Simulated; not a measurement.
Reactions of `CC[SiH](Cl)OC`.

Isolated molecules relaxed with PBE0-D4/def2-TZVP; ΔE leaves out vibrations. CCSD(T)/CBS adds triple-zeta CCSD(T) − MP2 to the extrapolated MP2 energy (def2 sets, frozen cores). This one scheme is used for every species. Functionals use def2-TZVPP. def2 core potentials past Kr. For Ge, I, Sn outer-core shells are correlated without core-valence functions, which leaves a few kJ/mol of doubt a bond. Scalar relativity is left out up to krypton. One conformer a species, not always the lowest.

```tsv
reaction	HF/CBS(def2) (kJ/mol)	ωB97X-V (kJ/mol)	CCSD/CBS(def2) (kJ/mol)	PBE0-D4 (kJ/mol)	CCSD(T)/CBS(def2) (kJ/mol)
`CC[SiH](Cl)OC` + `C#COC=C` → `C#C[SiH](Cl)OC` + `C=COCC`	-78	-64	-72	-57	-72
`CC[SiH](Cl)OC` + `BB(C)O` → `BB(C)OC` + `CO[SiH](C)Cl`	33	39	43	42	43
`CC[SiH](Cl)OC` + `NCCO` → `CO[SiH](O)Cl` + `CCCCN`	-154	-144	-152	-141	-151
`CC[SiH](Cl)OC` + `CI` → `CO[SiH2]Cl` + `CCCI`	38	41	38	42	38
`CC[SiH](Cl)OC` + `[OH][SnH3]` → `CC[O][SnH3]` + `CO[SiH2]Cl`	72	84	87	90	88
`CC[SiH](Cl)OC` + `BC=C` → `BC(=C)CC` + `CO[SiH2]Cl`	35	38	38	38	37
`CC[SiH](Cl)OC` + GeH₄ → `CO[SiH](Cl)[GeH3]` + ethane	7	5	3	-2	3
`CC[SiH](Cl)OC` + `N[SiH]([SiH3])S` → `CS[SiH](N)[SiH3]` + `CO[SiH](C)Cl`	7	2	3	0	2
`CC[SiH](Cl)OC` + `BB(C)Cl` → `CC[SiH](Cl)Cl` + `BB(C)OC`	-19	-26	-25	-28	-25
`CC[SiH](Cl)OC` + `CNB(C)[SiH3]` → `CN[SiH](Cl)OC` + `CCB(C)[SiH3]`	70	84	81	88	84
```

Largest T1 diagnostic: 0.014, for `[OH][SnH3]`.

Wall times of runs on species here (5 to 16 atoms): PBE0-D4/def2-TZVPP single point (27 runs), 0.6 to 38 s each on 2 to 4 threads, plus one NVIDIA H100 GPU for 4 of the runs; PBE0-D4/def2-TZVP vibrational analysis (15 runs), 15 s to 4.9 min each on 2 to 4 threads. They ran on various AMD EPYC, Arm Neoverse and Intel Xeon processors (where recorded). Some hosts and some GPUs were shared, so the times are rough. The program was a development build.
